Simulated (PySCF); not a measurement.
Isomers of C5H8O2, mass 100.052 u with the commonest isotopes. Method used: PBE0-D3(BJ)/def2-SVP geometry optimisation, gas phase in PySCF. One conformer each, none proved a minimum here; rigid rotors.

Question: Order these by rotational constant C, largest first.
A. `C1OCC12COC2`
B. `[CH2:1]=[C:2]([O:3][CH3:4])[C:5]([CH3:6])=[O:7]` with C1–C2–O3–C4 0°, C1–C2–C5–C6 179°
C. `[CH3:1]/[CH:2]=[C:3](\[CH3:4])[C:5](=[O:6])[OH:7]` with C2–C3–C5–O6 178°, C3–C5–O7–H 180°
D. `[CH2:1]=[CH:2][C@H:3]([CH3:4])[C:5](=[O:6])[OH:7]` with C1–C2–C3–C4 -122°, C2–C3–C5–O6 81°, C3–C5–O7–H 177°
E. `[CH3:1][O:2]/[CH:3]=[CH:4]\[CH2:5][CH:6]=[O:7]` with C1–O2–C3–C4 -171°, C3–C4–C5–C6 -92°, C4–C5–C6–O7 -126°
F. `[O:1]=[C:2]1[CH2:3][CH2:4][O:5][CH2:6][CH2:7]1` with O1–C2–C3–C4 -132°, C2–C3–C4–O5 -53°, C3–C4–O5–C6 62°, C4–O5–C6–C7 -62°
G. `[CH3:1][O:2][C:3](=[O:4])[CH:5]1[CH2:6][CH2:7]1` with C1–O2–C3–O4 0°, O2–C3–C5–C6 -146°

Answer: A (1960 MHz), F (1818 MHz), D (1628 MHz), G (1507 MHz), B (1445 MHz), C (1364 MHz), E (1065 MHz).

Question: Order these by rotational constant A, largest first.
A. `[CH2:1]=[CH:2][CH2:3][O:4][C:5]([CH3:6])=[O:7]` with C1–C2–C3–O4 117°, C2–C3–O4–C5 -87°, C3–O4–C5–C6 177°
B. `[CH2:1]=[C:2]([O:3][CH3:4])[C:5]([CH3:6])=[O:7]` with C1–C2–O3–C4 0°, C1–C2–C5–C6 179°
C. `C1OCC12COC2`
D. `[CH2:1]=[CH:2][C@H:3]([CH3:4])[C:5](=[O:6])[OH:7]` with C1–C2–C3–C4 -122°, C2–C3–C5–O6 81°, C3–C5–O7–H 177°
E. `[CH3:1][O:2][C:3](=[O:4])[CH:5]1[CH2:6][CH2:7]1` with C1–O2–C3–O4 0°, O2–C3–C5–C6 -146°
F. `[CH3:1]/[CH:2]=[C:3](\[CH3:4])[C:5](=[O:6])[OH:7]` with C2–C3–C5–O6 178°, C3–C5–O7–H 180° (tiglic acid)

Answer: E (7309 MHz), C (6397 MHz), A (5503 MHz), B (4662 MHz), F (4528 MHz), D (3569 MHz).

Question: Order these by out-of-plane moment Σ m c² = (Ia + Ib − Ic)/2, largest first.
A. `[CH2:1]=[CH:2][C@H:3]([CH3:4])[C:5](=[O:6])[OH:7]` with C1–C2–C3–C4 -122°, C2–C3–C5–O6 81°, C3–C5–O7–H 177° (2-methyl-3-butenoic acid)
B. `[O:1]=[C:2]1[CH2:3][CH2:4][O:5][CH2:6][CH2:7]1` with O1–C2–C3–C4 -132°, C2–C3–C4–O5 -53°, C3–C4–O5–C6 62°, C4–O5–C6–C7 -62° (tetrahydropyran-4-one)
C. `[CH3:1][O:2][C:3](=[O:4])[CH:5]1[CH2:6][CH2:7]1` with C1–O2–C3–O4 0°, O2–C3–C5–C6 -146°
D. `[CH3:1][O:2]/[CH:3]=[CH:4]\[CH2:5][CH:6]=[O:7]` with C1–O2–C3–C4 -171°, C3–C4–C5–C6 -92°, C4–C5–C6–O7 -126°
E. `[CH2:1]=[CH:2][CH2:3][O:4][C:5]([CH3:6])=[O:7]` with C1–C2–C3–O4 117°, C2–C3–O4–C5 -87°, C3–O4–C5–C6 177°
F. `C1OCC12COC2`
G. `[CH2:1]=[C:2]([O:3][CH3:4])[C:5]([CH3:6])=[O:7]` with C1–C2–O3–C4 0°, C1–C2–C5–C6 179°

Answer: F (39.50 u·Å²), A (37.05 u·Å²), E (27.00 u·Å²), C (21.21 u·Å²), D (16.18 u·Å²), B (14.82 u·Å²), G (3.19 u·Å²).

```
           SMILES  point group  Ia (u·Å²)  Ib (u·Å²)  Ic (u·Å²)      κ  μa (D)  μb (D)  μc (D)
      C1OCC12COC2          D2d      79.00     257.91     257.91  -1.00    0.00    0.00    0.00
     COC(=O)C1CC1      near Cs      69.15     308.65     335.37  -0.96    0.15    1.56    0.00
      CO/C=C\CC=O           C1      68.81     437.89     474.33  -0.97    4.53    0.46    0.17
    C=C(OC)C(C)=O           Cs     108.41     247.62     349.65  -0.63    3.22    1.29    0.04
C=C[C@H](C)C(=O)O           C1     141.60     242.98     310.48  -0.53    0.59    0.69    1.08
       O=C1CCOCC1           Cs     109.49     198.10     277.94  -0.48    1.65    0.00    0.36
      C=CCOC(C)=O           C1      91.84     307.44     345.28  -0.91    0.08    1.42    0.61
  C/C=C(\C)C(=O)O            –     111.61     265.20     370.53  -0.66    1.83    1.27    0.01
```

Run times: 8 timed runs behind this (PBE0-D3(BJ)/def2-SVP geometry optimisation; inputs of 15 atoms) took 34 to 69 s of wall time each (median 48 s), on one thread (processor not recorded).
